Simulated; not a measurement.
Species: Au X. Configuration: [Xe] 4f13 5d3 (not the ground configuration).

Calculated with a radial shooting solver on a logarithmic mesh with Libxc functionals: scalar-relativistic Kohn-Sham, LDA (Slater exchange, Perdew-Wang correlation), spin-polarised, spherical densities, finite nucleus; open shells are filled with parallel spins first (spin-orbit coupling, left out, can overturn this in heavy ions); Fermi nuclear charge, rms radius 5.4371 fm.

Energy parts (eV):
part                       energy
total                  -516251.48
kinetic                 577246.04
electron-nucleus      -1273027.88
Hartree                 188929.70
exchange-correlation     -9399.34

Orbitals (lengths in bohr, moments of r in powers of bohr; r(90%) holds 90 % of the orbital's charge):
| orbital | occ. | eigenvalue (eV) | r(90%) |
|---|---|---|---|
| 1s up | 1 | -80844.28 | 0.0309 |
| 1s down | 1 | -80844.27 | 0.0309 |
| 2s up | 1 | -14406.46 | 0.111 |
| 2s down | 1 | -14406.04 | 0.111 |
| 2p up | 3 | -12486.90 | 0.105 |
| 2p down | 3 | -12486.55 | 0.105 |
| 3s up | 1 | -3530.096 | 0.270 |
| 3s down | 1 | -3529.101 | 0.270 |
| 3p up | 3 | -2973.050 | 0.277 |
| 3p down | 3 | -2972.035 | 0.277 |
| 3d up | 5 | -2375.730 | 0.260 |
| 3d down | 5 | -2374.807 | 0.260 |
| 4s up | 1 | -895.3056 | 0.582 |
| 4s down | 1 | -893.6234 | 0.582 |
| 4p up | 3 | -711.7713 | 0.626 |
| 4p down | 3 | -710.1380 | 0.626 |
| 4d up | 5 | -491.2193 | 0.678 |
| 4d down | 5 | -489.5568 | 0.678 |
| 4f up | 7 | -246.0760 | 0.771 |
| 4f down | 6 | -244.2645 | 0.770 |
| 5s up | 1 | -260.7831 | 1.26 |
| 5s down | 1 | -258.0136 | 1.26 |
| 5p up | 3 | -207.8161 | 1.41 |
| 5p down | 3 | -204.7906 | 1.41 |
| 5d up | 3 | -143.6932 | 1.71 |
| 5d down | 0 | -140.5286 | 1.71 |

The highest occupied level is 5d up at -143.69 eV. The density falls to 0.001 e/bohr^3 at r = 2.47 bohr. Summed over all electrons, <r^2> = 21.48 bohr^2, which gives a Langevin (diamagnetic) susceptibility term of -17 x 10^-6 cm^3/mol. Spin moment in Bohr magnetons: 4. The spin density at the nucleus is -22.51 e/bohr^3 (1s -0.64, 2s -3.87, 3s -9.00, 4s 5.52, 5s -14.53).

Time and hardware: the calculation behind this took 0.24 s on one thread (processor not recorded).
